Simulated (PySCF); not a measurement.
The second ionisation energy along the halogens

Calculated with PySCF 2.14 from differences of total energies of unrestricted determinants, without spin-orbit coupling. Values in eV. The last column holds reference values (NIST; (s) semi-empirical, (t) theoretical, else measured). Unmarked ones compare directly (S terms, centres of terms, or small fine structure); those marked * lie between the lowest fine-structure levels and include a spin-orbit shift.

| element | configurations | UHF | MP2 (valence) | SCS-MP2 (valence) | CCSD(T) (valence) | LDA | r2SCAN | reference |
| --- | --- | --- | --- | --- | --- | --- | --- | --- |
| F (aug-cc-pVTZ, non-relativistic) | [He] 2s2 2p4 → [He] 2s2 2p3 | 33.391 | 34.620 | 34.723 | 34.684 | 35.259 | 35.111 | 34.950 |
| Cl (aug-cc-pV(T+d)Z, non-relativistic) | [Ne] 3s2 3p4 → [Ne] 3s2 3p3 | 22.593 | 23.373 | 23.457 | 23.516 | 23.965 | 23.812 | 23.771 |
| Br (aug-cc-pVTZ-PP with ECP10MDF, ECP) | [Ar] 3d10 4s2 4p4 → [Ar] 3d10 4s2 4p3 | 20.231 | 20.933 | 21.004 | 21.079 | 21.568 | 21.400 | 21.409 |
| I (aug-cc-pVTZ-PP with ECP28MDF, ECP) | [Kr] 4d10 5s2 5p4 → [Kr] 4d10 5s2 5p3 | 17.661 | 18.282 | 18.344 | 18.437 | 19.012 | 18.733 | 18.750 |
| At (aug-cc-pVTZ-PP with ECP60MDF, ECP) | [Xe] 4f14 5d10 6s2 6p4 → [Xe] 4f14 5d10 6s2 6p3 | 16.642 | 17.259 | 17.317 | 17.405 | 18.059 | 17.667 | 17.88 ± 0.02 (s) * |

```tsv
method	elements	mean error (eV)	mean absolute error (eV)	largest error (eV)
UHF	4	-1.251	1.251	-1.559
MP2 (valence)	4	-0.418	0.418	-0.475
SCS-MP2 (valence)	4	-0.338	0.338	-0.405
CCSD(T) (valence)	4	-0.291	0.291	-0.329
LDA	4	0.231	0.231	0.309
r2SCAN	4	0.044	0.057	0.161
```

For At a determinant mixes LS terms or the coupling is close to jj, so these rows are model values.

Errors include the incompleteness of the basis and the frozen core.

"Valence" correlates the outer s and p shells and, in groups 3 to 12 and the f block, the outer d or f shell, open or full, or the next shell where the ion has no valence electron left; the wider scheme adds the next inner shell.
